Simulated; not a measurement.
The numbers below are computed, except where a source is named.
The mean radii <r> (bohr) of the occupied orbitals of an atom or ion are listed with their occupations. Code: a radial shooting solver on a logarithmic mesh with Libxc functionals. Model: Dirac Kohn-Sham, PBE, spin-unpolarised, spherical densities, point nucleus.

orbital  occ.      <r>
1s1/2       2  0.01138
2s1/2       2  0.04688
2p1/2       2  0.03729
2p3/2       4  0.04916
3s1/2       2   0.1221
3p1/2       2   0.1139
3p3/2       4   0.1342
3d3/2       4   0.1149
3d5/2       6   0.1207
4s1/2       2   0.2492
4p1/2       2   0.2443
4p3/2       4   0.2753
4d3/2     3.2   0.2626
4d5/2     4.8   0.2706

Name the element and its charge. Open shells, if any, are shared by 2j + 1.

Answer. Z = 103, lawrencium, charge +59: Lr59+ in [Kr] 4d8. The 1s radius gives Z: for a bare nucleus <r> = (2 gamma + 1)/(2Z) with gamma = sqrt(1 - (Z/c)^2), 0.01126 bohr for Z = 103, and screening makes it slightly larger (0.01138 here). The occupations add up to 44, and the charge is Z minus that.

Time and hardware: the run behind this needed 0.11 s (wall time) on one thread (processor not recorded).
